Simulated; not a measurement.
The thorium ion Th44+, configuration [Kr] 4d10 (the NIST ground configuration). Method: Dirac Kohn-Sham, LB94 model potential, spin-unpolarised, spherical densities, finite nucleus; Fermi nuclear charge, rms radius 5.7848 fm; computed with a radial shooting solver on a logarithmic mesh with Libxc functionals.

X-ray form factor f0, the Fourier transform of the density (f0(0) = 46):

sin(theta)/lambda (1/angstrom)  f0 (electrons)
0.05                                    45.951
0.1                                     45.803
0.15                                    45.560
0.2                                     45.222
0.25                                    44.793
0.3                                     44.278
0.4                                     43.009
0.5                                     41.463
0.6                                     39.695
0.8                                     35.736
1                                       31.606
1.25                                    26.794
1.5                                     22.796
2                                       17.501

Time and hardware: the calculation behind this needed 0.1 s on one thread (processor not recorded).
